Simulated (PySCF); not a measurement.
These 3 structures share the formula C6H10F2O. Computed with PBE0-D3(BJ)/def2-SVP geometry optimisation, gas phase in PySCF. Energies are electronic, without zero-point or thermal terms, for one conformer each. No frequencies were run at this level. Point groups hold within 0.08 Å.

Question: Order them by energy at this level, lowest first, and give relative energies in kJ/mol.
A. `[CH3:1][CH2:2][C:3]([F:4])([CH2:5][CH3:6])[C:7](=[O:8])[F:9]` with C1–C2–C3–F4 -56°, C2–C3–C5–C6 176°, C2–C3–C7–O8 64°
B. `[F:1][C@@H:2]1[CH2:3][CH2:4][O:5][CH2:6][C@@H:7]([F:8])[CH2:9]1` with F1–C2–C3–C4 -172°, C2–C3–C4–O5 70°, C3–C4–O5–C6 -96°, C4–O5–C6–C7 52°
C. `[F:1][C@@H:2]1[CH2:3][CH2:4][CH2:5][O:6][CH2:7][C@H:8]1[F:9]` with F1–C2–C3–C4 155°, C2–C3–C4–C5 67°, C3–C4–C5–O6 -55°, C4–C5–O6–C7 80°

Answer: A (0.0), B (76.3), C (87.8).

As drawn, the lowest has a C=O bond, which the highest lacks.

| SMILES | E (Eh) | E rel (kJ/mol) | dipole (D) | point group | A, B, C (MHz) |
| --- | --- | --- | --- | --- | --- |
| CCC(F)(CC)C(=O)F | -508.67372 | 0.0 | 2.39 | near Cs | 1902, 1460, 1196 |
| F[C@@H]1CCOC[C@@H](F)C1 | -508.64466 | 76.3 | 1.43 | C1 | 2217, 1455, 1095 |
| F[C@@H]1CCCOC[C@H]1F | -508.64027 | 87.8 | 3.31 | C1 | 2200, 1510, 990.6 |

Question: How do the relative energies change in single points at CAM-B3LYP/def2-SVPD (no added dispersion term) on the same geometries?

Answer: 
| SMILES | PBE0-D3(BJ)/def2-SVP (kJ/mol) | CAM-B3LYP/def2-SVPD (kJ/mol) | shift |
| --- | --- | --- | --- |
| CCC(F)(CC)C(=O)F | 0.0 | 0.0 | 0.0 |
| F[C@@H]1CCOC[C@@H](F)C1 | 76.3 | 64.9 | -11.4 |
| F[C@@H]1CCCOC[C@H]1F | 87.8 | 72.5 | -15.3 |

Each column counts from its own lowest isomer. The order is unchanged; the largest shift is 15.3 kJ/mol.

Wall time of the runs with 19 atoms in the input: PBE0-D3(BJ)/def2-SVP geometry optimisation (3 runs), 2.2 to 4.3 min each; TDDFT CAM-B3LYP/def2-SVPD (3 runs), 3.2 to 7.6 min each. They ran on one thread of Arm Neoverse V2 (where recorded). Each time covers all that its run computed. Some hosts were shared, so the times are rough.
